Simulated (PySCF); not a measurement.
Constitutional and geometric isomers with formula C2H5NSi. Isolated molecules, 0 K electronic values unless said otherwise. One relaxed conformer stands for each flexible species; it need not be the lowest. Strings in code marks are SMILES. All members: neutral, multiplicity 1. Level: M06-2X/def2-TZVP // B3LYP-D3(BJ)/def2-TZVP (PySCF), beside PBE-D3(BJ)/def2-TZVP // B3LYP-D3(BJ)/def2-TZVP (PySCF) at the same geometries. 

```json
[
 {"species": "`C=CN=[SiH2]` (C–C–N–Si torsion 55°)", "HOMO–LUMO gap, PBE (eV)": "2.35", "HOMO–LUMO gap, M06-2X (eV)": "6.08"},
 {"species": "`C1=[SiH]CN1`", "HOMO–LUMO gap, PBE (eV)": "2.46", "HOMO–LUMO gap, M06-2X (eV)": "withheld"},
 {"species": "`C[SiH]=C=N`", "HOMO–LUMO gap, PBE (eV)": "2.49", "HOMO–LUMO gap, M06-2X (eV)": "5.75"},
 {"species": "`C=NC=[SiH2]` (C–N–C–Si torsion 180°)", "HOMO–LUMO gap, PBE (eV)": "2.73", "HOMO–LUMO gap, M06-2X (eV)": "6.03"},
 {"species": "`CN=C=[SiH2]`", "HOMO–LUMO gap, PBE (eV)": "2.96", "HOMO–LUMO gap, M06-2X (eV)": "6.66"},
 {"species": "`NC#C[SiH3]`", "HOMO–LUMO gap, PBE (eV)": "4.72", "HOMO–LUMO gap, M06-2X (eV)": "8.94"},
 {"species": "`C#C[SiH2]N` (C–Si–N–H torsion 72°)", "HOMO–LUMO gap, PBE (eV)": "5.09", "HOMO–LUMO gap, M06-2X (eV)": "9.65"},
 {"species": "`N#CC[SiH3]`", "HOMO–LUMO gap, PBE (eV)": "6.84", "HOMO–LUMO gap, M06-2X (eV)": "10.85"}
]
```

**Question.** Fit y = a + b·x, y being the HOMO–LUMO gap at the first level, to the 7 complete rows by least squares, with x = the PBE value in eV. Give a, b and the rms residual, and predict the withheld value.

**Answer.** Means of the 7 rows: x̄ = 3.8829, ȳ = 7.7086 eV. Σ(x − x̄)² = 17.373 and Σ(x − x̄)(y − ȳ) = 20.791, so b = 1.197 and a = ȳ − b·x̄ = 3.061 eV. The rms residual is 0.311 eV. At x = 2.46 the line gives 6.01 eV. The run for `C1=[SiH]CN1` gave 5.86 eV, so the line is off by 0.15 eV, within twice the rms residual.

Codes: PySCF.
